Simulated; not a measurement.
Rf VIII, configuration [Rn] 5f11 (the NIST ground configuration). All-electron calculation, non-relativistic Kohn-Sham, LDA (Slater exchange, Perdew-Wang correlation), spin-unpolarised, spherical densities, point nucleus; relativity is left out, which matters for an element this heavy. Program: a radial shooting solver on a logarithmic mesh with Libxc functionals. Some entries of the table are withheld. Estimate them.

orbital  occ.  eigenvalue (eV)  <r> (bohr)  <1/r> (bohr^-1)
1s          2        -129624.3     0.01453            103.4
2s          2              (1)     0.06054            24.65
2p          6        -22485.18     0.05097            24.71
3s          2        -6146.047      0.1493            9.813
3p          6        -5817.572      0.1411            9.789
3d         10        -5201.690      0.1217            9.756
4s          2        -1726.483      0.3119            4.554
4p          6        -1568.066      0.3094            4.487
4d         10        -1270.325         (2)            4.357
4f         14        -852.3532      0.2812              (3)
5s          2        -465.2337      0.6200            2.209
5p          6        -398.6256      0.6383            2.125
5d         10        -278.8507      0.6844            1.941
6s          2        -138.1252       1.296            1.003
5f         11        -130.9364      0.8241            1.569
6p          6        -116.4053       1.394           0.9260
6d          0         -81.3714       1.661           0.7663
7s          0         -61.8170       2.475           0.5215

Answer. 
(1) 2s eigenvalue (eV): -23136.39
(2) 4d <r> (bohr): 0.3015
(3) 4f <1/r> (bohr^-1): 4.163

Cost: the calculation behind this took 0.19 s (wall time) on one thread (processor not recorded).
